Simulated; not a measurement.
Reactions of CH₅NSn, SMILES `[CH3][Sn][NH2]`.

Isolated molecules relaxed with PBE0-D4/def2-TZVP; ΔE leaves out vibrations. CBS: MP2 limit from def2 TZ/QZ plus the TZ coupled-cluster correction, frozen cores. This one scheme is used for every species. Functionals use def2-TZVPP. B3LYP here is the variant with VWN-RPA as its local correlation; programs differ in this. Elements past krypton have def2 core potentials. For Br, Cd, Sn outer-core shells are correlated without core-valence functions, which leaves a few kJ/mol of doubt a bond. Scalar relativity is left out up to krypton. Each species was taken in one conformer, which may not be the lowest.

```
                                                             reaction  CCSD(T)/CBS(def2) (eV)
                     `[CH3][Sn][NH2]` + CH₃SH → `C[S][Sn][NH2]` + CH₄                       ?
        `[CH3][Sn][NH2]` + `C/C(F)=C\F` → `[NH2][Sn][F]` + `CC(C)=CF`                   -1.99
            `[CH3][Sn][NH2]` + `O[SiH3]` → `[NH2][Sn][O][SiH3]` + CH₄                   -1.27
                        `[CH3][Sn][NH2]` + H–F → `[CH3][Sn][F]` + NH₃                   -0.58
                     `[CH3][Sn][NH2]` + CH₃OH → `C[O][Sn][CH3]` + NH₃                       ?
                        `[CH3][Sn][NH2]` + H–F → `[NH2][Sn][F]` + CH₄                   -1.44
                                     `[CH3][Sn][NH2]` → `C=[N][SnH3]`                    1.99
 `[CH3][Sn][NH2]` + `SC1=C[SiH2]1` → `[CH3][Sn][SH]` + `NC1=C[SiH2]1`                       ?
                       `[CH3][Sn][NH2]` + H₂O → `[CH3][Sn][OH]` + NH₃                   -0.19
`[CH3][Sn][NH2]` + `[Br][Cd][Br]` → `[CH3][Sn][Br]` + `[NH2][Cd][Br]`                    0.48
```

(1) Fill in the missing values. (Best estimate.)

Largest T1 diagnostic: 0.017, for `[NH2][Sn][F]`.

Results:

(1) The program gave: `[CH3][Sn][NH2]` + CH₃SH → `C[S][Sn][NH2]` + CH₄: -1.32 eV; `[CH3][Sn][NH2]` + CH₃OH → `C[O][Sn][CH3]` + NH₃: -0.22 eV; `[CH3][Sn][NH2]` + `SC1=C[SiH2]1` → `[CH3][Sn][SH]` + `NC1=C[SiH2]1`: -0.52 eV.

Wall times of runs on species here (2 to 12 atoms): PBE0-D4/def2-TZVPP single point (23 runs), 0.15 to 6 s each on 2 to 4 threads; PBE0-D4/def2-TZVP vibrational analysis (22 runs), 0.8 s to 4.1 min each on 2 to 4 threads, plus one NVIDIA H100 GPU for one of the runs. They ran on various AMD EPYC, Arm Neoverse and Intel Xeon processors (where recorded). Some hosts and some GPUs were shared, and the program was a development build.
